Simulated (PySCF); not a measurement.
## Removing the step error of a finite difference

System: HCl₂Ga, singlet, at a GFN2-xTB geometry (such geometries of metal compounds can be far from the true shape), atoms displaced at random by about 0.08 Å a coordinate. Level: HF/cc-pVDZ, gradient (PySCF). Sums are taken with unrounded values, so a last digit can differ.

Central differences of the energy along y of atom 2 gave a gradient component of 0.074623 Eh/bohr at step 0.05 and 0.075729 Eh/bohr at step 0.2 (atomic units).

Question: Extrapolate to zero step.

Answer: The leading error of a symmetric difference goes as h², so A(h) = A0 + c h². Then c = (0.075729 - (0.074623))/(0.2² - 0.05²) = 0.0295 (atomic units) and A0 = 0.074623 - c × 0.05² = 0.074549 Eh/bohr. The analytic value from the same program and level is 0.074548 Eh/bohr: the smaller step missed it by 0.000074, the extrapolation by 0.000001.
